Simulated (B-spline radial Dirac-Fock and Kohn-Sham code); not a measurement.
# Core and valence levels of Mt¹²⁺

System: Mt¹²⁺, 1s2 2s2 2p6 3s2 3p6 3d10 4s2 4p6 4d10 4f14 5s2 5p6 5d10 5f11 6s2 6p6 (tabulated as the ground configuration, which this calculation does not bear out); nuclear rms radius 6.0196 fm (A = 277).

Input of the calculation (task.json; shells as n, l, electrons):

```json
{"items": [{
  "Z": 109,
  "q": 12,
  "cfg": [[1, 0, 2], [2, 0, 2], [2, 1, 6], [3, 0, 2], [3, 1, 6], [3, 2, 10], [4, 0, 2], [4, 1, 6], [4, 2, 10], [4, 3, 14], [5, 0, 2], [5, 1, 6], [5, 2, 10], [5, 3, 11], [6, 0, 2], [6, 1, 6]],
  "A": 277,
  "rrms": 6.0196,
  "do": ["binding"]
}]}
```

Command: `python xray_run.py task.json out`

Model: ΔSCF Dirac-Fock with Breit, self-energy and vacuum polarisation, finite nucleus, configuration average. Program: a radial B-spline solver. The model has no electron correlation. Energies are counted from the vacuum level. Subshells whose hole state is unreliable or did not converge are left out.

All terms are in eV, carry their sign (relaxation lowers the binding energy) and add up to the binding energy; ⟨r⟩ is the mean radius of the orbital in the initial state.

```
subshell  −ε (Koopmans)  relaxation    Gaunt  retardation      QED  binding energy  ⟨r⟩ (bohr)
       K       179022.0     -120.78  -983.89        95.27  -477.03        177535.6       0.010
      L1        36288.5      -69.59  -133.66        11.33   -89.12         36007.4       0.042
      L2        35238.2      -77.32  -220.70        16.65   -16.30         34940.5       0.033
      L3        25936.4      -66.17  -123.12        32.57   -13.19         25766.4       0.046
      M1         9907.9      -38.60   -28.92         2.71   -20.29          9822.8       0.112
      M2         9413.3      -40.83   -46.29         2.67    -4.31          9324.5       0.104
      M3         7162.0      -34.83   -25.18         7.02    -3.88          7105.1       0.127
      M4         6403.8      -39.30   -19.77         2.10     1.18          6348.0       0.108
      M5         6008.2      -37.54   -14.07         2.27     0.31          5959.1       0.115
      N1         2990.2      -17.60    -7.46         0.71    -5.70          2960.1       0.241
      N2         2751.8      -18.04   -11.94         0.63    -1.06          2721.4       0.237
      N3         2111.1      -14.96    -5.80         1.83    -1.01          2091.1       0.278
      N4         1741.3      -15.64    -3.78         0.33     0.38          1722.6       0.270
      N5         1634.3      -14.84    -2.33         0.40     0.15          1617.6       0.281
      O1          928.0       -6.27    -1.96         0.17    -1.62           918.3       0.481
      O2          821.3       -6.09    -3.07         0.13    -0.25           812.0       0.490
      O3          642.0       -4.53    -1.34         0.48    -0.24           636.3       0.569
      O4          483.2       -4.08    -0.67         0.05     0.13           478.6       0.605
      O5          456.4       -3.72    -0.32         0.07     0.07           452.5       0.629
    O6,7          266.7       -2.75     0.20        -0.05     0.10           264.2       0.733
      P1          322.1       -1.00    -0.50         0.04    -0.44           320.2       0.957
      P2          279.1       -0.95    -0.74         0.02    -0.06           277.3       1.005
      P3          233.2       -0.56    -0.31         0.12    -0.05           232.4       1.164
```

For the deepest level, K (1s), the Breit terms make up -0.501 % of the binding energy, QED -0.269 % and orbital relaxation -0.068 %.

Spin-orbit splittings: 2p 9174.1 eV, 3p 2219.4 eV, 3d 388.9 eV, 4p 630.3 eV, 4d 105.0 eV, 5p 175.7 eV, 5d 26.14 eV.

Going to the tabulated ground configuration of the next ion removes an electron from O6,7 (5f), computed at 264.2 eV. NIST lists 257 ± 3 eV as the ionisation energy of this species (theoretical), -7.24 eV from the computed value. Where a p, d or f shell is open in either ion the computed value averages over both j values and all terms, while the table refers to the lowest levels; that difference holds spin-orbit splitting (largest in heavy or highly charged ions), term energies where several electrons share open shells, and correlation, and it can reach 10 % or more.
